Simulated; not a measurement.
`[CH3][Y]([NH2])[F]` + `FC=C=S` → `[CH3][Y]([F])[F]` + `NC=C=S`  (formal exchange of groups at a Y–N bond)

Computed with an electronic-structure code on PBE0-D4/def2-TZVP structures; ΔE is electronic, products minus reactants. CCSD(T)/CBS is the MP2 limit (def2-TZVPP, def2-QZVPP) plus CCSD(T) − MP2 in def2-TZVPP, frozen cores. Functionals use def2-TZVPP. B3LYP here is the variant with VWN-RPA as its local correlation; programs differ in this. def2 core potentials past Kr. For Y outer-core shells are correlated without core-valence functions, which leaves a few kJ/mol of doubt a bond. One conformer a species, not always the lowest.

`[CH3][Y]([NH2])[F]`:

Z-matrix (Å, degrees):
```
C
Y 1 2.370
H 1 1.099 2 113.0
H 1 1.099 2 112.8 3 119.2
H 1 1.099 2 112.9 3 -120.5
N 2 2.135 1 117.6 3 122.9
F 2 2.006 1 120.8 3 -57.3
H 2 2.846 1 100.7 3 122.8
H 6 1.013 2 128.4 1 179.9
```

`FC=C=S`:

Cartesian coordinates in Å:
```
F 1.567 -0.600 0.205
C 0.232 -0.515 0.114
C -0.373 0.620 -0.143
S -1.124 1.940 -0.444
H -0.302 -1.444 0.267
```

`[CH3][Y]([F])[F]`:

Z-matrix (Å, degrees):
```
C
Y 1 2.350
H 1 1.097 2 112.5
H 1 1.097 2 113.0 3 121.2
H 1 1.101 2 112.3 3 -119.1
F 2 1.993 1 115.1 3 -128.8
F 2 1.993 1 115.0 3 18.5
```

`NC=C=S`:

```xyz
7

N     0.160    1.150    0.229
C    -0.428   -0.038   -0.240
C    -0.088   -1.258    0.100
S     0.285   -2.703    0.547
H     0.997    0.982    0.769
H     0.370    1.793   -0.523
H    -1.297    0.075   -0.882
```

| level | ΔE (kcal/mol) |
| --- | --- |
| BLYP-D4 | -42.3 |
| PBE0-D4 | -43.0 |
| BHLYP-D4 | -42.8 |
| BLYP | -41.5 |
| PBE0 | -42.7 |
| B3LYP | -42.0 |
| HF/def2-SVP | -45.1 |
| MP2/def2-SVP | -45.7 |

(1) What does CCSD(T)/CBS give? (Estimate.)

Largest T1 diagnostic among the species: 0.016.

## Answers

(1) The calculation gave: -42.4 kcal/mol. The listed levels differ from it by 0.1, -0.6, -0.4, 0.9, -0.3, 0.4, -2.7, -3.3 kcal/mol.

At CCSD(T), def2-SVP lies −1.4 kcal/mol from the extrapolated value and def2-TZVPP +2.3 kcal/mol. Leaving LDA and LC-ωPBE aside and taking each functional with its dispersion term where it has one, the values, not all of them listed here, spread over 1.6 kcal/mol, from r2SCAN0-D4 to ωB97M-V.

CCSD(T)/CBS has its own doubt, a few kJ/mol and more with outer-core shells, so smaller differences from it don't rank the levels.

Wall-clock times of runs on species here (5 to 9 atoms): BLYP-D4/def2-TZVPP single point (4 runs), 1 to 2.5 s each; BHLYP-D4/def2-TZVPP single point (4 runs), 1.4 to 2.2 s each; CCSD(T)/def2-SVP single point (4 runs), 1.2 to 5.5 s each; wB97M-V/def2-TZVPP single point (4 runs), 4.3 to 11 s each; PBE0-D4/def2-TZVP relaxation (4 runs), 13 to 45 s each; PBE0-D4/def2-TZVP vibrational analysis (4 runs), 34 to 78 s each. They ran on 2 to 4 threads of various AMD EPYC, Arm Neoverse and Intel Xeon processors (where recorded). Some hosts were shared, so the times are rough. The program was a development build.
